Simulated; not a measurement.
Results of a calculation; reference values are marked as such.
Species: Pr15+. Configuration: [Kr] 4d8. Code: a radial shooting solver on a logarithmic mesh with Libxc functionals. Model: non-relativistic Kohn-Sham, SCAN, spin-unpolarised, spherical densities, point nucleus; meta-GGA in the generalised Kohn-Sham scheme; relativity is left out, which matters for an element this heavy.

Radial electron density D(r) = 4 pi r^2 rho(r):

```
   r/bohr * D(r) (the largest magnitude, 100, reaches the edge; | marks zero)
 0.001452 | *
 0.001663 | *
 0.001905 |  *
 0.002165 |   *
 0.002481 |    *
 0.002842 |     *
 0.003256 |      *
 0.003701 |        *
  0.00424 |          *
 0.004858 |            *
 0.005566 |               *
 0.006326 |                  *
 0.007247 |                      *
 0.008303 |                         *
 0.009513 |                             *
  0.01081 |                                *
  0.01239 |                                   *
  0.01419 |                                      *
  0.01626 |                                        *
  0.01863 |                                        *
  0.02117 |                                        *
  0.02426 |                                       *
  0.02779 |                                     *
  0.03184 |                                    *
  0.03618 |                                    *
  0.04146 |                                     *
   0.0475 |                                        *
  0.05441 |                                             *
  0.06185 |                                                 *
  0.07085 |                                                     *
  0.08118 |                                                      *
    0.093 |                                                    *
   0.1057 |                                                *
   0.1211 |                                           *
   0.1387 |                                         *
    0.159 |                                         *
   0.1807 |                                            *
    0.207 |                                              *
   0.2371 |                                             *
   0.2717 |                                       *
   0.3113 |                             *
   0.3538 |                     *
   0.4053 |                *
   0.4643 |                *
    0.532 |                 *
   0.6046 |                  *
   0.6927 |               *
   0.7936 |           *
   0.9093 |      *
    1.033 |  *
    1.184 |*
    1.356 *
    1.554 *
    1.766 *
    2.024 *
    2.318 *
```

D(r) has 4 maxima, at r = 0.0189, 0.0793, 0.214, 0.581 bohr, and minima at 0.0345, 0.144, 0.439 bohr, inside which lie 1.98, 11.41, 29.09 electrons.

The calculation behind this took 0.08 s of wall time on one thread (processor not recorded).
